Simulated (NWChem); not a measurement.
Species: C$_{2}$H$_{10}$Al$_{2}$; SMILES of its parts [CH3][AlH2].[CH3][AlH2]

```xyz
14

Al     0.0000    -1.2861     0.1066
Al     0.0000     1.2861     0.1066
C      1.6795     0.0000    -0.1899
H      2.2047    -0.8523     0.2831
H      2.2047     0.8523     0.2831
H      1.9482     0.0000    -1.2568
H      0.0000    -1.8092     1.6067
H      0.0000    -2.2369    -1.1629
C     -1.6795     0.0000    -0.1899
H     -2.2047     0.8523     0.2831
H     -2.2047    -0.8523     0.2831
H     -1.9482     0.0000    -1.2568
H      0.0000     1.8092     1.6067
H      0.0000     2.2369    -1.1629
```
Atoms are numbered in this order, from 1.

All runs: NWChem. Pople sets run with spherical d functions. The geometry was optimised at PBE0/def2-SVP. Level PBE/6-31G*: single points from the atomic guess with DIIS by default; each run changes one setting, and all converged runs end within 0.3 mHa of each other. cgmin counts macro-iterations, each dearer than a DIIS step.

| setting | SCF iterations |
|---|---|
| defaults | 7 |
| DIIS on 20 Fock matrices | 7 |
| quadratically convergent solver (cgmin) | 4 |
| level shift of 0.5 Ha throughout | 9 |
| 70 % damping for 30 cycles | 28 |
| core-Hamiltonian guess | 11 |
